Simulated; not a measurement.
All-electron atom: the erbium ion Er3+ in [Kr] 4d10 4f11 5s2 5p4 5d2 (not the ground configuration).

All-electron calculation, Dirac Kohn-Sham, B86b exchange with PBE correlation, spin-unpolarised, spherical densities, finite nucleus; open shells are shared between the two j in proportion to 2j + 1; Fermi nuclear charge, rms radius 5.2516 fm. Program: a radial shooting solver on a logarithmic mesh with Libxc functionals.

Energy parts (eV):
part                      energy
total                 -356347.24
kinetic                393238.32
electron-nucleus      -879153.19
Hartree                137159.07
exchange-correlation    -7591.44

Orbitals (lengths in bohr, moments of r in powers of bohr; <r^-3> diverges for s and p1/2; r(90%) holds 90 % of the orbital's charge):
orbital,occ.,eigenvalue (eV),<r^-3>,r(90%),<1/r>
1s1/2,2,-57339.19,-,0.0369,77.55
2s1/2,2,-9660.307,-,0.134,18.65
2p1/2,2,-9204.107,-,0.118,18.63
2p3/2,4,-8287.064,12190,0.128,16.15
3s1/2,2,-2195.270,-,0.330,6.826
3p1/2,2,-1994.825,-,0.323,6.742
3p3/2,4,-1802.227,2658,0.342,6.110
3d3/2,4,-1459.029,452.5,0.314,5.995
3d5/2,6,-1416.943,395.5,0.319,5.841
4s1/2,2,-464.7211,-,0.730,2.856
4p1/2,2,-384.5409,-,0.752,2.748
4p3/2,4,-341.1417,599.6,0.797,2.530
4d3/2,4,-209.0336,87.56,0.865,2.311
4d5/2,6,-201.1239,75.23,0.882,2.257
5s1/2,2,-86.6932,-,1.75,1.099
5p1/2,1.33333,-63.9561,-,1.96,0.9815
5p3/2,2.66667,-57.8011,84.18,2.09,0.9090
4f5/2,4.71429,-41.7625,11.71,1.27,1.736
4f7/2,6.28571,-40.5875,11.22,1.29,1.712
5d3/2,0.8,-28.1250,6.825,2.96,0.6517
5d5/2,1.2,-27.5205,5.825,3.01,0.6378
6s1/2,0,-25.2122,-,4.10,0.4448
6p1/2,0,-19.7615,-,4.73,0.3857
6p3/2,0,-18.7152,14.70,4.95,0.3665

The highest occupied level is 5d5/2 at -27.520 eV. The density falls to 0.001 e/bohr^3 at r = 3.55 bohr.

Run time: the run behind this took 0.24 s on one thread of Arm Neoverse N1. The host was shared with other jobs, which can slow a run.
